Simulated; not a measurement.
All-electron atom: Fm in [Rn] 5f12 7s2 (the NIST ground configuration). Method: scalar-relativistic Kohn-Sham, BLYP, spin-polarised, spherical densities, point nucleus; open shells are filled with parallel spins first (spin-orbit coupling, left out, can overturn this in heavy ions); computed with a radial shooting solver on a logarithmic mesh with Libxc functionals.

Normalised radial functions P(r) = r R(r), r in bohr:

r,6p up
0.002129,0.0098
0.002498,0.0125
0.002932,0.0159
0.003468,0.0205
0.00407,0.0260
0.004776,0.0328
0.005604,0.0412
0.006577,0.0513
0.007718,0.0635
0.009057,0.0777
0.01063,0.0939
0.01257,0.1127
0.01475,0.1313
0.01731,0.1492
0.02032,0.1642
0.02384,0.1732
0.02798,0.1723
0.03284,0.1574
0.03853,0.1247
0.04558,0.0689
0.05349,-0.0031
0.06277,-0.0861
0.07367,-0.1662
0.08645,-0.2234
0.1014,-0.2354
0.119,-0.1851
0.1397,-0.0708
0.1653,0.0938
0.1939,0.2442
0.2276,0.3269
0.2671,0.2926
0.3134,0.1306
0.3678,-0.1150
0.4316,-0.3530
0.5065,-0.4792
0.5992,-0.4149
0.7031,-0.1670
0.8251,0.1891
0.9683,0.5456
1.136,0.8070
1.333,0.9231
1.565,0.8949
1.836,0.7613
2.172,0.5675
2.549,0.3829
2.992,0.2307
3.511,0.1231
4.12,0.0574
4.835,0.0230
5.673,0.0077
6.658,0.0021
7.876,0.0004
9.242,0.0001
10.85,0.0000
12.73,0.0000

6p up: eigenvalue -25.018 eV, 4 radial nodes at r = 0.0532, 0.151, 0.342, 0.760 bohr, <r> = 1.61 bohr, 90 % of the charge inside 2.35 bohr.

Run time: the calculation behind this took 0.69 s of wall time on one thread (processor not recorded).
